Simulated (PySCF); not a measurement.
**The 19-electron isoelectronic series, non-relativistic**

All values are computed (PySCF 2.14, energy differences of UHF-based or UKS calculations, no spin-orbit coupling). Each ion has its own even-tempered basis scaled to its charge (16s10p7d4f3g for the first); frozen: [Ne]. Ionisation energies in eV, correlation energies of the ion in mhartree.

| ion | configuration | UHF | LDA | PBE | PBE0 | r2SCAN | MP2 (outer shells) | E_corr MP2 | NIST (with spin-orbit, Breit and QED) |
| --- | --- | --- | --- | --- | --- | --- | --- | --- | --- |
| Yb⁵¹⁺ | [Ar] 3d1 (2D) | 4581.9 | 4582.5 | 4583.8 | 4583.7 | 4584.9 | 4580.9 | -548.6 | 4630 ± 4 (t) |
| Hf⁵³⁺ | [Ar] 3d1 (2D) | 4923.0 | 4923.6 | 4924.9 | 4924.8 | 4926.0 | 4921.9 | -556.8 | 4980 ± 5 (t) |
| W⁵⁵⁺ | [Ar] 3d1 (2D) | 5276.0 | 5276.5 | 5277.9 | 5277.8 | 5279.1 | 5274.8 | -565.8 | 5348 ± 4 (s) |
| Pt⁵⁹⁺ | [Ar] 3d1 (2D) | 6018.2 | 6018.6 | 6020.2 | 6020.1 | 6021.4 | 6016.9 | -582.7 | 6106 ± 7 (t) |
| Hg⁶¹⁺ | [Ar] 3d1 (2D) | 6407.7 | 6408.0 | 6409.7 | 6409.6 | 6410.9 | 6406.3 | -593.0 | 6508 ± 12 (t) |
| Pb⁶³⁺ | [Ar] 3d1 (2D) | 6809.0 | 6809.2 | 6811.0 | 6810.9 | 6812.3 | 6807.5 | -601.2 | 6924 ± 19 (t) |
| Po⁶⁵⁺ | [Ar] 3d1 (2D) | 7222.6 | 7222.8 | 7224.7 | 7224.5 | 7226.0 | 7221.1 | -609.3 | 7350 ± 30 (t) |
| Rn⁶⁷⁺ | [Ar] 3d1 (2D) | 7648.1 | 7648.2 | 7650.2 | 7650.0 | 7651.5 | 7646.5 | -617.4 | 7800 ± 40 (t) |
| Ra⁶⁹⁺ | [Ar] 3d1 (2D) | 8085.9 | 8086.0 | 8088.0 | 8087.9 | 8089.4 | 8084.2 | -625.9 | 8250 ± 50 (t) |

Q: Interpolate the row of Os⁵⁷⁺.

A: configuration [Ar] 3d1 (2D); UHF 5641.0; LDA 5641.5; PBE 5643.0; PBE0 5642.9; r2SCAN 5644.2; MP2 (outer shells) 5639.8; E_corr MP2 -574.9; NIST (with spin-orbit, Breit and QED) 5717 ± 6 (t).

Each ion has its own basis, so a series isn't perfectly smooth.

NIST values marked (s) are semi-empirical, (t) theoretical. Open shells are high-spin determinants of the terms that Hund's rules give.

All relativistic terms are absent from the calculated values; where these lie close to NIST, scalar and spin-orbit shifts of opposite sign can cancel.
